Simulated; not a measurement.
Gas-phase reaction 2 R1 + 2 R2 + 3 R3 → 6 P1 + P2, each structure at its B3LYP-D3(BJ)/def2-SVP stationary point, reached from a drawn start (curvature not checked).
P1: H2 (SMILES [H][H]), charge 0, multiplicity 1.
R1, HCl (SMILES Cl) (charge 0, multiplicity 1):
```tsv
atom	x (Å)	y (Å)	z (Å)
Cl	0.0000	0.0000	0.6448
H	0.0000	0.0000	-0.6448
```
R2: NH3 (SMILES N), charge 0, multiplicity 1.
R3, SiH4 (SMILES [SiH4]) (charge 0, multiplicity 1):
```xyz
5

Si     0.00000     0.00000     0.00000
H      0.86055     0.86055     0.86055
H     -0.86055    -0.86055     0.86055
H     -0.86055     0.86055    -0.86055
H      0.86055    -0.86055    -0.86055
```
P2, Cl2H8N2Si3 (SMILES [SiH3]N[Si](Cl)(Cl)N[SiH3]) (charge 0, multiplicity 1):
```json
[
 {"atom": "Si", "x (Å)": "0.0610", "y (Å)": "-0.7530", "z (Å)": "1.0771"},
 {"atom": "N", "x (Å)": "-0.8618", "y (Å)": "0.5525", "z (Å)": "0.4604"},
 {"atom": "Si", "x (Å)": "-2.4140", "y (Å)": "0.5320", "z (Å)": "-0.3732"},
 {"atom": "N", "x (Å)": "1.6694", "y (Å)": "-0.6148", "z (Å)": "0.5133"},
 {"atom": "Si", "x (Å)": "2.1391", "y (Å)": "0.2070", "z (Å)": "-0.9673"},
 {"atom": "Cl", "x (Å)": "0.1183", "y (Å)": "-0.8577", "z (Å)": "3.1471"},
 {"atom": "Cl", "x (Å)": "-0.9159", "y (Å)": "-2.4636", "z (Å)": "0.4174"},
 {"atom": "H", "x (Å)": "-0.5160", "y (Å)": "1.4795", "z (Å)": "0.7031"},
 {"atom": "H", "x (Å)": "-3.4834", "y (Å)": "-0.1051", "z (Å)": "0.4437"},
 {"atom": "H", "x (Å)": "-2.3201", "y (Å)": "-0.1768", "z (Å)": "-1.6777"},
 {"atom": "H", "x (Å)": "-2.7597", "y (Å)": "1.9625", "z (Å)": "-0.6082"},
 {"atom": "H", "x (Å)": "2.4030", "y (Å)": "-1.0775", "z (Å)": "1.0440"},
 {"atom": "H", "x (Å)": "3.5598", "y (Å)": "-0.1550", "z (Å)": "-1.2306"},
 {"atom": "H", "x (Å)": "1.2845", "y (Å)": "-0.2203", "z (Å)": "-2.1089"},
 {"atom": "H", "x (Å)": "2.0359", "y (Å)": "1.6904", "z (Å)": "-0.8404"}
]
```

P less R. No zero-point or thermal terms. One arrangement of each flexible species, with no search for the lowest.

Frozen-core correlation throughout. CBS: X⁻³ extrapolation of the correlation energy, Hartree–Fock from the larger set.

Programs: an electronic-structure code (Gaussian basis) for Hartree–Fock, density functionals and correlated methods. Each number belongs to the level named beside it.

### Question
What reaction energy does MP2/CBS(cc-pV(T+d)Z, cc-pV(Q+d)Z) + ΔCCSD(T)/cc-pV(D+d)Z give?

### Answer
-75.3 kcal/mol

### Question
Estimate the reaction energy that SVWN5/def2-TZVPP returns for this input.

### Answer
-71.6 kcal/mol

### Question
Estimate the reaction energy that MP2/CBS(cc-pV(T+d)Z, cc-pV(Q+d)Z) returns for this input.

### Answer
-88.1 kcal/mol

The program is a first-principles code.
